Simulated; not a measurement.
`CC(C)(C)[O][Ge][Cl]` and `CC(C)(C)[O][Ga]([F])[Cl]` differ in one atom or group.

PBE0-D4/def2-TZVP geometries, multiplicity 1. Each molecule was computed in one conformer, which needn't be the lowest.

Scalar relativity is left out up to krypton.

```
                             property  `CC(C)(C)[O][Ge][Cl]`
   LUMO energy (PBE0/def2-TZVPP) / eV                  -2.14
HOMO–LUMO gap (B3LYP/def2-TZVPP) / eV                   5.20
    HOMO energy (PBE/def2-TZVPP) / eV                  -6.58
   HOMO energy (PBE0/def2-TZVPP) / eV                  -7.74
LUMO energy (ωB97M-V/def2-TZVPP) / eV                  -0.20
 HOMO–LUMO gap (PBE0/def2-TZVPP) / eV                   5.60
```

**Question.** Give the same properties after the change, and the shifts. (An estimate is asked.)

**Answer.** Computed: 
| property | `CC(C)(C)[O][Ga]([F])[Cl]` | shift |
| --- | --- | --- |
| LUMO energy (PBE0/def2-TZVPP) / eV | -1.35 | 0.79 |
| HOMO–LUMO gap (B3LYP/def2-TZVPP) / eV | 6.49 | 1.29 |
| HOMO energy (PBE/def2-TZVPP) / eV | -6.93 | -0.35 |
| HOMO energy (PBE0/def2-TZVPP) / eV | -8.42 | -0.68 |
| LUMO energy (ωB97M-V/def2-TZVPP) / eV | 0.55 | 0.75 |
| HOMO–LUMO gap (PBE0/def2-TZVPP) / eV | 7.07 | 1.47 |

With PBE0 the HOMO falls by 0.68 eV and the LUMO rises by 0.79 eV, so the gap widens by about 1.47 eV. PBE moves the HOMO by -0.35 eV and ωB97M-V by -0.92 eV.

B3LYP here is the variant with VWN-RPA as its local correlation; programs differ in this.

Positive LUMOs are unbound, so they and the gaps depend on the basis.

Wall times of runs on species here (16 to 17 atoms): PBE0-D4/def2-TZVPP single point (2 runs), 6.5 to 9.5 s each on one NVIDIA H100 GPU, with 2 to 4 threads; PBE0-D4/def2-TZVP vibrational analysis, 2.3 min on one NVIDIA H100 GPU, with 4 threads. The processor was AMD EPYC 7R13 (where recorded). Some hosts and some GPUs were shared, so the times are rough. The program was a development build.
